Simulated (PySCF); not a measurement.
Delta-SCF ions had no search for a lower state. Excitations are Tamm–Dancoff values on a coarser integration grid. The basis has no diffuse functions, so Rydberg states are missing or too high.

Z-matrix (Å, degrees):
```
C
H 1 1.0883
O 1 1.3942 2 114.16
C 3 1.4155 1 112.72 2 63.75
H 4 1.0888 3 107.14 1 -179.86
H 4 1.0959 5 109.38 3 120.81
H 4 1.0970 5 109.05 6 118.63
C 1 1.4864 2 118.42 3 -143.02
H 8 1.0813 1 116.29 2 144.75
H 8 1.0814 9 115.05 1 144.94
C 1 1.5030 2 117.78 3 146.89
H 11 1.0817 1 116.76 2 -144.52
H 11 1.0818 12 115.04 1 -146.44
```
Charge 0, spin multiplicity 1.

Problem. Predict the S1–T1 gap (TDA), dipole moment, T1 excitation (TDA), S1 excitation (TDA), LUMO, total energy, vertical ionisation energy (Delta-SCF) and HOMO–LUMO gap from PBE-D3(BJ)/def2-TZVP // B3LYP-D3(BJ)/def2-TZVP run with PySCF.

Solution. 
```yaml
S1–T1 gap (TDA): 0.19 eV
dipole_moment: 1.10 D
T1 excitation (TDA): 6.30 eV
S1 excitation (TDA): 6.49 eV
LUMO: 0.71 eV
total_energy: -232.2103 Ha
vertical ionisation energy (Delta-SCF): 9.05 eV
HOMO–LUMO gap: 6.42 eV
```
